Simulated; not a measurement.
Q: These are the eigenvalues of the occupied orbitals of an atom or ion with whole-number occupations (eV). Calculated with a radial shooting solver on a logarithmic mesh with Libxc functionals: scalar-relativistic Kohn-Sham, BLYP, spin-polarised, spherical densities, point nucleus.

1s up: -220289.4
1s down: -220289.3
2s up: -45980.87
2s down: -45980.85
2p up: -32818.70
2p down: -32818.68
3s up: -12459.96
3s down: -12459.93
3p up: -8982.776
3p down: -8982.750
3d up: -7167.982
3d down: -7167.959
4s up: -3658.297
4s down: -3658.263
4p up: -2540.688
4p down: -2540.654
4d up: -1851.962
4d down: -1851.927
4f up: -1237.102
4f down: -1237.067
5s up: -1010.162
5s down: -1010.096
5p up: -635.0904
5p down: -635.0309
5d up: -379.6349
5d down: -379.5637
6s up: -219.7838
6s down: -219.6279
5f up: -149.3423
5f down: -149.2475
6p up: -112.4561
6p down: -112.2978
6d up: -40.6307
6d down: -40.1948
7s up: -34.7991
7s down: -33.6241
7p up: -14.4085
6f up: -0.3942

Which element is it, and in what charge state? The configuration may be excited. Open shells, if any, are filled with parallel spins first.

A: Z = 117, tennessine, charge 0: Ts in [Rn] 5f14 6d10 7s2 7p3 6f2. The list shows which subshells hold electrons but not how many an open one holds; the 1s level, -8095.5 hartree, gives Z - s = 127.2 by -(Z - s)^2/2, which with screening and relativity narrows Z to a few neighbours, and the depths of the outer levels then fix element, charge and occupations together.

The calculation behind this needed 0.48 s (wall time) on one thread of Arm Neoverse V2. The host was shared with other jobs, which can slow a run.
